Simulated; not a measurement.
Program: an electronic-structure code. Geometries: PBE0-D4/def2-TZVP. ΔE: electronic, gas phase. CCSD(T)/CBS is the MP2 limit (def2-TZVPP, def2-QZVPP) plus CCSD(T) − MP2 in def2-TZVPP, frozen cores. This one scheme is used for every species. Functionals use def2-TZVPP. Each species was taken in one conformer, which may not be the lowest.

`NB[SiH2]N` + `CCO` → `CCO[SiH2]N` + `BN`  (cleavage of the Si–B bond)

```csv
species,ωB97X-V energy (Eh)
`NB[SiH2]N`,-428.09180
`CCO`,-155.05506
`CCO[SiH2]N`,-501.15458
`BN`,-82.04541
```

(1) Work out ΔE.

Largest T1 diagnostic among the species: 0.013.

Answers

(1) ΔE = (-501.15458) + (-82.04541) − (-428.09180) − (-155.05506) = -0.05313 Eh = -1.45 eV. CCSD(T)/CBS gives -1.46 eV.

In def2-TZVPP, CCSD(T) changes the Hartree–Fock value by +0.20 eV (the triples alone add +0.02 eV) and MP2 changes it by +0.11 eV. From PBE to PBE0 (25 % exact exchange), in def2-TZVPP and without D4, ΔE moves by −0.07 eV.

Wall times of runs on species here: CCSD(T)/def2-TZVPP single point (4 runs), 2.1 s to 6.5 min each. They ran on 2 to 4 threads of Arm Neoverse V1 or Arm Neoverse V2 (where recorded). Some shared hosts; development build.
